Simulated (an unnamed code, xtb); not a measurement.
One start, two levels: GaO4, start arrangement: trigonal bipyramid, atoms in the order O-O-Ga-O-O.

```xyz
5

O     -0.0478     0.6670    -0.6122
O     -0.7216    -0.1982     0.5117
Ga     0.7694    -0.4687     0.1005
O      0.3979     0.8434     0.8878
O     -0.3979    -0.8434    -0.8878
```
Charge 0, spin multiplicity 2.

With GFN2-xTB in xtb the first stationary point (minimum) lies 302.2 kcal/mol below the start; the atoms rearrange to a network that is planar, 5 bonds (1 Ga with 2 neighbours, 4 O with 2 neighbours), SMILES O1O[O][Ga][O]1; point group C2v.

Question: What does PBE-D3(BJ)/def2-TZVP, unrestricted as run in the unnamed code give from the same start?

Answer: A different structure: the first stationary point (minimum) lies 402.5 kcal/mol below the start; the atoms rearrange to a network that is planar, 5 bonds (1 Ga with 3 neighbours, 1 O with 1 neighbour, 3 O with 2 neighbours), SMILES [O][Ga]1[O]O[O]1; point group C2v.
Distances (Å): O1–O4 1.380, O1–O5 1.380, O2–Ga3 1.689, Ga3–O4 1.955, Ga3–O5 1.955; angles (°): O4–O1–O5 106.8, O2–Ga3–O4 145.5, O2–Ga3–O5 145.5, O4–Ga3–O5 69.0, O1–O4–Ga3 92.1, O1–O5–Ga3 92.1. The multiplicity was held at 2; other spin states were not compared, and one may lie lower.
GFN2-xTB: This xTB method has no spin polarisation; the multiplicity only sets the occupations.
PBE-D3(BJ): <S²> = 0.76. Bonds are judged by distance (1.2 times the sum of covalent radii, 1.32 for bridging hydrogen, 1.5 where pieces are held stiffly; atoms across a flat four-ring of two O, N, S or halogen bridges, and doubly bridged s-block atoms, are not joined).
